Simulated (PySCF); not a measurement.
Computed structure and properties of [Tm(MeCN)]3+

System: [Tm(MeCN)]3+ (singlet in the valence; each metal's 4f electrons, 12 of them, lie in its core potential, out of spins and levels); start: template (C3v). Method: PySCF 2.14.0, RKS PBE0, Tm lcecp-1-SVP with ECP58, N def2-SVP, C def2-SVP, H def2-SVP; non-relativistic Hamiltonian with scalar-relativistic core potentials where named; density fitting; no spin-orbit coupling.

Input of the relaxation:

```python
mol = gto.M(atom='''
Tm     0.00001     0.00000    -0.74164
N     -0.00003    -0.00000     1.72836
C     -0.00005    -0.00000     2.88836
C     -0.00007    -0.00000     4.34836
H     -1.02775     0.00001     4.71164
H      0.51376    -0.89000     4.71167
H      0.51377     0.88999     4.71167''',
    basis={'Tm': 'lcecp-1-SVP', 'N': 'def2-SVP', 'C': 'def2-SVP', 'H': 'def2-SVP'},
    ecp={'Tm': 'lcecp-1-SVP'},
    charge=3, spin=0)
mf = dft.RKS(mol, xc='PBE0')
mf.grids.atom_grid = (50, 194)  # f atoms: unpruned, at least (60, 302)
mf = mf.density_fit()  # fitting sets: Tm AutoAux, N def2-universal-JKFIT, C def2-universal-JKFIT, H def2-universal-JKFIT
mf.conv_tol = 1e-08; mf.max_cycle = 55
mf.kernel(dm0)  # dm0: converged density of the start geometry
# quasi-Newton relaxation in Cartesian coordinates to a largest gradient under 0.00045 Eh/bohr, steps kept in the point group
```

Run from Python with OMP_NUM_THREADS=2; the lines above give its settings. Where DIIS fails, smearing, a level shift and second-order steps follow.
It took 18 s on 2 threads of Arm Neoverse V2 (shared host), from the converged density of the start.

Course of the relaxation:

| step | energy above end (eV) | largest force component within the symmetry (eV/Å) |
| --- | --- | --- |
| 0 | 0.9002 | 5.129 |
| 1 | 0.4034 | 2.724 |
| 2 | 0.0763 | 2.762 |
| 3 | 0.0138 | 0.652 |
| 4 | 0.0007 | 0.136 |
| 5 | 0.0000 | 0.020 |
| 6 | 0.0000 | 0.004 |

Relaxed geometry (C3v):

```xyz
7

Tm    0.0000    0.0000   -0.4062
N     0.0000    0.0000    1.6800
C    -0.0001    0.0000    2.8701
C    -0.0001    0.0000    4.2668
H    -1.0505    0.0000    4.6493
H     0.5251   -0.9097    4.6493
H     0.5251    0.9097    4.6493
```

```csv
contact,Å
Tm1–N2 (MeCN),2.086
```

On the finer grid (75, 302):

The HOMO is -24.43 eV. The LUMO is -18.71 eV, the dipole about the centre of mass is 6.65 D and the set of Mulliken populations of Tm1 outside the core potential is s 2.10, p 6.06, d 0.50, f 0.02. The D3(BJ) dispersion energy (not in the energies) is -0.145 eV.

```csv
atom,Mulliken (e),Löwdin (e),spin (e)
Tm1,2.32,2.19,0.00
N2,-0.22,-0.13,0.00
C3,0.18,0.43,0.00
C4,-0.04,-0.02,0.00
H5,0.26,0.17,0.00
H6,0.26,0.17,0.00
H7,0.26,0.17,0.00
```

The 4f levels lie in the core potential and are missing. Their spin isn't counted.

On the grid (50, 194), as all that follows. Harmonic modes: a minimum; lowest 165 cm⁻¹ (negative: unstable), highest 3009 cm⁻¹, zero-point energy 1.208 eV.

Taking off one MeCN (charge 0, singlet; the rest: singlet) in vacuum, both parts rigid, costs 8.01 eV; the small basis without counterpoise inflates it. Parting with an electron moved from the ligand to the metal can be far cheaper, even downhill.

Rigid scan of MeCN along the line from its metal:

```tsv
distance to N2 (Å)	energy (eV)
1.79	1.314
1.89	0.502
1.99	0.108
2.09	0.000
2.19	0.082
2.29	0.287
2.49	0.891
```

One start shape was tried, so this needn't be the lowest isomer.

An lcecp potential fixes the number of 4f electrons, so in runs with it no electron can move into or out of that shell.
